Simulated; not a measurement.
Nudged elastic band run: BCl2H3O2

input.yaml

```yaml
crystal:
  periodic: [false, false, false]
  atoms:
    - { symbol: B, position_ang: [-0.098087, -0.040091, 0.096314] }
    - { symbol: Cl, position_ang: [0.120566, -0.807514, 1.750282] }
    - { symbol: O, position_ang: [0.900665, -0.188208, -0.819201] }
    - { symbol: H, position_ang: [1.74573, -0.390994, -0.406857] }
    - { symbol: Cl, position_ang: [-1.77916, -0.168404, -0.600782] }
    - { symbol: O, position_ang: [-0.092858, 1.654413, 0.581659] }
    - { symbol: H, position_ang: [-0.818584, 2.055939, 0.075347] }
    - { symbol: H, position_ang: [-0.372074, 1.648659, 1.511239] }
basis:
  gaussian: { orbitals: def2-SVP }
hamiltonian:
  xc: pbe0
  dispersion: d4
neb:
  order_check: false
  images: 7
  f_tol: 0.05
  max_iterations: 60
  final_atoms:
    - { symbol: B, position_ang: [-0.08223471, 0.48180552, -0.49751678] }
    - { symbol: Cl, position_ang: [0.11192236, 0.03680606, 3.10600945] }
    - { symbol: O, position_ang: [1.14643892, -0.05374246, -0.54701305] }
    - { symbol: H, position_ang: [1.21122019, -0.82225173, -1.12161032] }
    - { symbol: Cl, position_ang: [-1.42932685, -0.15683438, -1.47425272] }
    - { symbol: O, position_ang: [-0.28708831, 1.54199187, 0.32983522] }
    - { symbol: H, position_ang: [-1.18700747, 1.88283518, 0.29468799] }
    - { symbol: H, position_ang: [0.12227386, 0.85318994, 2.0978612] }
  initial_path:
    images:
      - { positions_ang: [[-0.098087, -0.040091, 0.096314], [0.120566, -0.807514, 1.750282], [0.900665, -0.188208, -0.819201], [1.74573, -0.390994, -0.406857], [-1.77916, -0.168404, -0.600782], [-0.092858, 1.654413, 0.581659], [-0.818584, 2.055939, 0.075347], [-0.372074, 1.648659, 1.511239]] }
      - { positions_ang: [[-0.07129928, -0.02884933, 0.07061423], [0.09134244, -0.61224663, 1.86353309], [0.98342012, -0.13199675, -0.79143187], [1.69650248, -0.52011448, -0.52405476], [-1.7341713, -0.12896851, -0.68576797], [-0.12835696, 1.64121061, 0.57494592], [-0.90849629, 2.01523512, 0.14216387], [-0.32274321, 1.52952998, 1.53799849]] }
      - { positions_ang: [[-0.04451156, -0.01760766, 0.04491445], [0.06211888, -0.41697926, 1.97678419], [1.06617524, -0.07578549, -0.76366275], [1.64727497, -0.64923497, -0.64125252], [-1.6891826, -0.08953302, -0.77075393], [-0.16385592, 1.62800821, 0.56823285], [-0.99840859, 1.97453123, 0.20898073], [-0.27341242, 1.41040096, 1.56475799]] }
      - { positions_ang: [[-0.01772384, -0.00636599, 0.01921468], [0.03289532, -0.22171189, 2.09003528], [1.14893036, -0.01957424, -0.73589362], [1.59804745, -0.77835545, -0.75845029], [-1.6441939, -0.05009754, -0.8557399], [-0.19935488, 1.61480582, 0.56151977], [-1.08832088, 1.93382735, 0.2757976], [-0.22408164, 1.29127194, 1.59151748]] }
      - { positions_ang: [[0.00906387, 0.00487568, -0.0064851], [0.00367176, -0.02644451, 2.20328638], [1.23168548, 0.03663701, -0.70812449], [1.54881994, -0.90747593, -0.87564805], [-1.5992052, -0.01066205, -0.94072587], [-0.23485384, 1.60160342, 0.55480669], [-1.17823317, 1.89312347, 0.34261446], [-0.17475085, 1.17214291, 1.61827698]] }
      - { positions_ang: [[-0.01376077, 0.12410814, -0.12924302], [0.03073441, -0.01063187, 2.42896714], [1.21037384, 0.01404214, -0.66784663], [1.46442, -0.88616988, -0.93713862], [-1.55673561, -0.04720513, -1.07410758], [-0.24791246, 1.58670053, 0.49856383], [-1.18042675, 1.8905514, 0.33063284], [-0.10049467, 1.09240467, 1.73817303]] }
      - { positions_ang: [[-0.03658542, 0.2433406, -0.25200094], [0.05779706, 0.00518077, 2.65464791], [1.1890622, -0.00855273, -0.62756877], [1.38002007, -0.86486383, -0.99862918], [-1.51426602, -0.08374821, -1.20748929], [-0.26097107, 1.57179765, 0.44232096], [-1.18262032, 1.88797932, 0.31865123], [-0.0262385, 1.01266643, 1.85806909]] }
      - { positions_ang: [[-0.05941006, 0.36257306, -0.37475886], [0.08485971, 0.02099342, 2.88032868], [1.16775056, -0.03114759, -0.58729091], [1.29562013, -0.84355778, -1.06011975], [-1.47179643, -0.1202913, -1.34087101], [-0.27402969, 1.55689476, 0.38607809], [-1.1848139, 1.88540725, 0.30666961], [0.04801768, 0.93292819, 1.97796514]] }
      - { positions_ang: [[-0.08223471, 0.48180552, -0.49751678], [0.11192236, 0.03680606, 3.10600945], [1.14643892, -0.05374246, -0.54701305], [1.21122019, -0.82225173, -1.12161032], [-1.42932685, -0.15683438, -1.47425272], [-0.28708831, 1.54199187, 0.32983522], [-1.18700747, 1.88283518, 0.29468799], [0.12227386, 0.85318994, 2.0978612]] }
```

Command:

```bash
$ dft run input.yaml --threads 2 --pin off --max-ram 3072MiB --backend cpu --events-out ev --progress --plain --runs-dir out
```

Output, in part (warnings, iteration lines, the closing report on the highest movable image, with atoms numbered from 0):

```
NEB end point (image 0): max|allowed force component| = 2.663e-2 eV/Å (the criterion of neb.relax_end_points is 1.000e-2)
NEB end point (image 8): max|allowed force component| = 2.791e-2 eV/Å (the criterion of neb.relax_end_points is 1.000e-2)
NEB iter   1: max|band force component| = 8.868e0 eV/Å  barrier→ = 2.7388 eV  barrier← = 3.1206 eV  Δτ_max = 0.2000 Å  (233 SCF iters)
NEB iter   2: max|band force component| = 2.939e0 eV/Å  barrier→ = 1.1457 eV  barrier← = 1.5275 eV  Δτ_max = 0.1951 Å  (210 SCF iters)
NEB iter   3: max|band force component| = 1.229e0 eV/Å  barrier→ = 0.6724 eV  barrier← = 1.0542 eV  Δτ_max = 0.1953 Å  (207 SCF iters)
NEB iter   4: max|band force component| = 1.453e0 eV/Å  barrier→ = 0.5952 eV  barrier← = 0.9770 eV  Δτ_max = 0.0783 Å  (210 SCF iters)
NEB iter   5: max|band force component| = 6.715e-1 eV/Å  barrier→ = 0.5645 eV  barrier← = 0.9463 eV  Δτ_max = 0.0729 Å  (211 SCF iters)
NEB iter   6: max|band force component| = 5.532e-1 eV/Å  barrier→ = 0.5252 eV  barrier← = 0.9070 eV  Δτ_max = 0.0385 Å  (209 SCF iters)
NEB iter   7: max|band force component| = 5.480e-1 eV/Å  barrier→ = 0.5001 eV  barrier← = 0.8819 eV  CI = image 4  Δτ_max = 0.0918 Å  (213 SCF iters)
NEB iter   8: max|band force component| = 4.543e-1 eV/Å  barrier→ = 0.5490 eV  barrier← = 0.9308 eV  CI = image 4  Δτ_max = 0.0263 Å  (208 SCF iters)
NEB iter   9: max|band force component| = 9.983e-2 eV/Å  barrier→ = 0.5446 eV  barrier← = 0.9264 eV  CI = image 4  Δτ_max = 0.0081 Å  (193 SCF iters)
NEB iter  10: max|band force component| = 3.767e-2 eV/Å  barrier→ = 0.5438 eV  barrier← = 0.9257 eV  CI = image 4  Δτ_max = 0.0000 Å  (357 SCF iters)
Total energy: -29843.22061802 eV, -1096.7181292509 hartree
Atom 0 at    -0.009991     0.303765    -0.054254 Å, force    -0.032350     0.011212    -0.021202 eV/Å
Atom 1 at    -0.073885    -0.293629     2.158437 Å, force    -0.000483     0.011284    -0.003830 eV/Å
Atom 2 at     1.226519     0.056593    -0.517483 Å, force     0.029045     0.014603     0.007528 eV/Å
Atom 3 at     1.322117    -0.809359    -0.924383 Å, force    -0.004170    -0.010532     0.004222 eV/Å
Atom 4 at    -1.484453    -0.367895    -0.810559 Å, force     0.002499     0.001117     0.011164 eV/Å
Atom 5 at    -0.165401     1.681624     0.487101 Å, force     0.003778    -0.004657    -0.026722 eV/Å
Atom 6 at    -1.052780     2.019762     0.296892 Å, force     0.000669     0.002719     0.008404 eV/Å
Atom 7 at    -0.155928     1.172938     1.552249 Å, force     0.001012    -0.025746     0.020436 eV/Å
Dipole moment:    -0.165122     0.314389    -0.352540 e Å
```

The forces met the threshold. A vibrational analysis at the climbing image gives one clearly imaginary mode, 849i cm⁻¹: a first-order saddle point. The orbitals stay closed-shell, which can raise the energy where a bond breaks towards radicals; this wasn't checked here.

Final band (atoms are numbered from 1 in the order of the input):

```csv
image,path coordinate (Å),energy (eV),B1–Cl2 (Å),O6–H8 (Å),Cl2–H8 (Å)
0,0.00,0.00,1.84,0.97,2.52
1,0.51,0.03,1.84,0.97,2.47
2,1.01,0.04,1.85,0.97,2.46
3,1.52,0.13,1.93,0.99,2.04
4,2.03,0.54,2.29,1.18,1.59
5,2.49,-0.03,2.69,1.60,1.34
6,2.94,-0.33,3.13,1.92,1.30
7,3.40,-0.38,3.43,1.98,1.30
8,3.86,-0.38,3.64,1.94,1.30
```

Time of the run: 4.5 min on 2 threads of Arm Neoverse N1 (shared host), peak memory 0.19 GiB.
